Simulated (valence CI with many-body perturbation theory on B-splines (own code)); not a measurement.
# Rg LXXII: E2, M1 decay

Calculated by valence CI with perturbative core correlation (CI+MBPT): four valence electrons over a frozen Dirac-Fock core [Kr], a basis of 9 s, 9 p, 10 d, 8 f, 5 g, 3 h, 1 i functions for each j, with the one-electron correlation potential Σ1 (screened to all orders), the two-electron term Σ2, the three-electron term Σ3, Breit, model QED; selected single and double excitations, second order for the rest (own B-spline code, finite nucleus).

The last digits are not significant, and no measured levels were compared; by estimate large intervals hold to a few tenths of a per cent, small ones and those within an open d or f shell to about a per cent. The list stops below the first excitations out of the core. Only levels of the ground parity were solved; by the run's estimate the other parity begins above the list, which can be wrong where configurations are misplaced. The start configuration was taken from a lighter ion of the sequence.

Lines 1 to 5 of 5 in falling wavelength, among levels below 249.23 eV, chosen from the decays that carry over 1 % of a level's rate. Wavelengths and rates use the calculated energies. Electric multipoles are in the length gauge, E1 and E2 with the static RPA response of the core. S is in atomic units (e²a₀⁴ for E2 and M2, e²a₀⁶ for E3), for M1 in squared Bohr magnetons. Weak lines are less certain than strong ones. Lines between different terms over intervals too small for the method are left out, as are lines whose strength nearly cancels.

Levels are named by their leading jj configuration (3d3/2^4 stands for four electrons in 3d with j = 3/2), which in mixed levels can hold well under half, so a name can repeat and another be missing.

```csv
λ vac (nm),Upper,Lower,Type,A (s⁻¹),S (a.u.)
660.6,(4d3/2^3 4d5/2) J=3,(4d3/2^3 4d5/2) J=2,M1,2.76e+01,2.06e+00
259.1,(4d3/2^3 4d5/2) J=3,(4d3/2^3 4d5/2) J=4,M1,3.52e+02,1.59e+00
107.9,(4d3/2^3 4d5/2) J=2,(4d3/2^3 4d5/2) J=1,M1,6.98e+03,1.63e+00
8.542,(4d3/2^3 4d5/2) J=1,(4d3/2^4) J=0,M1,3.57e+07,2.48e+00
7.915,(4d3/2^3 4d5/2) J=2,(4d3/2^4) J=0,E2,8.93e+04,1.24e-03
```

The calculation behind this needed 76 s on one thread of Arm Neoverse V1. The host was shared with other jobs, which can slow a run.
